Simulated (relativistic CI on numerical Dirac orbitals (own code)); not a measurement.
## Slater and spin-orbit integrals, Bk⁵⁰⁺

Method of calculation: Dirac-Coulomb-Breit CI, KLI orbitals optimised for each configuration, model QED (radiative potential, 1s self-energy scaled to tabulated hydrogen-like ionisation energies), unscaled Slater integrals (own radial code, finite nucleus).

Slater integrals F^k, G^k are unscaled and averaged over j, outside the closed core [Ar] 3d10; ζ comes from projecting the Hamiltonian with its Breit term on Σ l·s of the shell.

- 4s²4p⁶4d¹⁰4f: ζ(4f) = 47940 cm⁻¹; <r>(4f) = 0.2736, <r^2>(4f) = 0.08479 (bohr units).
- 4s²4p⁶4d⁹4f²: ζ(4d) = 226080, F^2(4f,4f) = 390040, F^4(4f,4f) = 256310, F^6(4f,4f) = 188140, F^2(4d,4f) = 339580, F^4(4d,4f) = 220150, G^1(4d,4f) = 336190, G^3(4d,4f) = 235390, G^5(4d,4f) = 174040, ζ(4f) = 47626 cm⁻¹; <r>(4d) = 0.2967, <r^2>(4d) = 0.1008, <r>(4f) = 0.274, <r^2>(4f) = 0.08501 (bohr units).
- 4s²4p⁵4d¹⁰4f²: ζ(4p) = 1.9721e+06, F^2(4f,4f) = 390000, F^4(4f,4f) = 256280, F^6(4f,4f) = 188110, F^2(4p,4f) = 345420, G^2(4p,4f) = 268160, G^4(4p,4f) = 198200, ζ(4f) = 47492 cm⁻¹; <r>(4p) = 0.2936, <r^2>(4p) = 0.09809, <r>(4f) = 0.274, <r^2>(4f) = 0.08503 (bohr units).

Averages of the first 10 configurations, taken without configuration mixing, which lowers the lowest level and can move excited configurations by several eV; other configurations of the list can lie among them:

| Configuration | Parity | States | Average energy above the lowest level (eV) |
| --- | --- | --- | --- |
| 4s²4p⁶4d¹⁰4f | odd | 14 | 12.7 |
| 4s²4p⁶4d⁹4f² | even | 910 | 376.2 |
| 4s²4p⁵4d¹⁰4f² | odd | 546 | 828.2 |
| 4s²4p⁶4d¹⁰5s | even | 2 | 541.6 |
| 4s²4p⁶4d¹⁰5p | odd | 6 | 724.3 |
| 4s²4p⁴4d¹⁰4f³ | odd | 5460 | 1645.1 |
| 4s4p⁶4d¹⁰4f² | even | 182 | 1257.4 |
| 4s²4p⁶4d⁹4f5s | odd | 280 | 900.6 |
| 4s²4p⁶4d¹⁰5d | even | 10 | 918.7 |
| 4s²4p⁶4d⁸4f²5s | even | 8190 | 1263.4 |

Timing: the calculation behind this took 1.6 s (wall time) on one thread (processor not recorded).
